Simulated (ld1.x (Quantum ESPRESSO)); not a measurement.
iodine (I): RRKJ pseudisation with PBE, scalar-relativistic reference atom.

* Element: iodine (I)
* Generator: ld1.x (Quantum ESPRESSO) 7.5
* Type: norm-conserving RRKJ (Kleinman–Bylander form)
* Functional: PBE
* Relativity: scalar-relativistic
* Frozen core: [Kr] 4d10
* Valence charge: 7
* Reference configuration: 5s1.5 5p5.5
* Partial waves: 5s (bound): rc 1.30 bohr; 5p (bound): rc 1.55 bohr; 5d channel at 0.45 Ry: rc 1.35 bohr
* Local potential: the d channel
* Core correction: Bessel-smoothed model core, default radius (core density twice the valence density)
* rho0: 0.01

All-electron outer shells of the reference configuration (PBE, scalar-relativistic, ld1.x):

```
shell  level (eV)  outermost node (bohr)  outermost maximum (bohr)
   4p     -128.26                   0.37                      0.72
   4d      -50.94                   0.35                      0.78
   5s      -17.77                   0.88                      1.70
   5p       -7.36                   0.96                      2.02
```

**Question.** Does the generator finish with these settings?

**Answer.** No. ld1.x (Quantum ESPRESSO) 7.5 stopped with "compute_chi: n is too large": the Bessel-function wave could not be built (negative determinant in compute_phi), and the routine for χ then failed on it.

The calculation behind this lasted 0.13 s of wall time on one thread (processor not recorded).
